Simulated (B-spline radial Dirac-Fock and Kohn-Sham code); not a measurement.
**Relativistic shifts of the levels of Rf²⁹⁺**

System: rutherfordium as Rf²⁹⁺, configuration 1s2 2s2 2p6 3s2 3p6 3d10 4s2 4p6 4d10 4f14 5s2 5p6 5d7 (predicted ground configuration).

Both columns are ΔSCF binding energies of the configuration average from a radial finite-basis atomic code: non-relativistic Hartree-Fock with a point nucleus, and Dirac-Fock with a finite nucleus and the Coulomb interaction alone, averaged over the two j levels with weights 2j+1.

```tsv
shell	Hartree-Fock (eV)	Dirac-Fock (eV)	shift (eV)	shift (%)
1s	131107.4	158792.6	+27685.11	+21.12
2s	24155.4	31997.5	+7842.09	+32.47
2p	23462.1	26205.3	+2743.25	+11.69
3s	7008.9	9074.5	+2065.61	+29.47
3p	6662.7	7466.3	+803.62	+12.06
4s	2498.3	3101.0	+602.76	+24.13
4p	2330.1	2561.0	+230.93	+9.91
4f	1579.8	1519.3	-60.46	-3.83
5s	1128.4	1315.9	+187.51	+16.62
5p	1049.5	1120.1	+70.54	+6.72
5d	910.5	909.0	-1.44	-0.16
```

Relativity binds 1s, 2s, 2p, 3s, 3p, 4s, 4p, 5s, 5p more strongly, among those listed most of all 2s in relative terms, and 4f, 5d more weakly, because the contracted s and p shells screen the nucleus better.

Values without a named source are computed, but for edge energies of neutral atoms, which are taken from tables.
